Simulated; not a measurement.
Relaxation path of Ga3O2 (start arrangement: trapezoid, atoms in the order Ga-O-O-Ga-Ga). Calculation: PBE-D3(BJ)/def2-TZVP, unrestricted.

```xyz
5

Ga    -1.8236    -0.6346     0.0000
O     -0.9118     0.9519     0.0000
O      0.0000    -0.6346     0.0000
Ga     0.9118     0.9519     0.0000
Ga     1.8236    -0.6346     0.0000
```
Charge 0, spin multiplicity 2.

Energy above the end point at the optimiser's evaluations (trial steps that it rejected included):

(evaluation, kcal/mol): (1, 168.43); (2, 64.04); (3, 23.78); (4, 10.47); (5, 5.01); (6, 3.78); (7, 1.18); (8, 0.75); (9, 0.02); (10, 0.01); (11, 0.00)

Distances along the way (Å):

| evaluation | Ga4–Ga5 |
|---|---|
| 1 | 1.83 |
| 3 | 2.40 |
| 5 | 2.89 |
| 7 | 3.39 |
| 9 | 3.62 |
| 11 | 3.64 |

Outcome: the atoms rearrange to a network that is planar, 5 bonds (1 Ga with 1 neighbour, 2 Ga with 2 neighbours, 1 O with 2 neighbours, 1 O with 3 neighbours); minimum (C2v). The multiplicity was held at 2; other spin states were not compared, and one may lie lower. <S²> = 0.75.
